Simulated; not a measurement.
Spin states of CsCl, started from a rough parent molecule geometry. Each multiplicity (1, 3) was relaxed separately, from its own r2SCANh/def2-TZVP with def2 ECPs geometry; that of the singlet:

```xyz
2

Cs    -0.9181    -0.7873    -0.8368
Cl     0.9181     0.7873     0.8368
```

Charge 0. Energies are electronic, without zero-point terms. Runs at multiplicity 5 are not shown (unconverged, doubtful or too high), so this orders the listed states alone. The multiplicity alone is fixed; the spatial state is the one that the search reached.

Results with frozen-core CCSD(T)/def2-TZVP with def2 ECPs (restricted for the singlet, unrestricted otherwise):

| state | ΔE (kcal/mol) | <S²> of the reference | point group | bonding | Hessian |
|---|---|---|---|---|---|
| singlet | 0.0 | 0.00 | C∞v | same bonds | minimum |
| triplet | 94.5 | 2.01 | C∞v | separated Cs + Cl (closest contact Cs···Cl 5.8 Å) | shallow minimum of a very loose contact (lowest mode 6 cm⁻¹) |

- singlet: Bond lengths (Å): Cs1–Cl2 2.983.
- triplet: Shortest distance (Å): Cs1···Cl2 5.83.

Frozen orbitals beyond the core potentials: 5. Spin–orbit coupling is left out, which matters for heavy atoms.
triplet: Which piece holds the spin is not read from the run.
triplet: Distances between the pieces and their soft modes are only loosely converged.
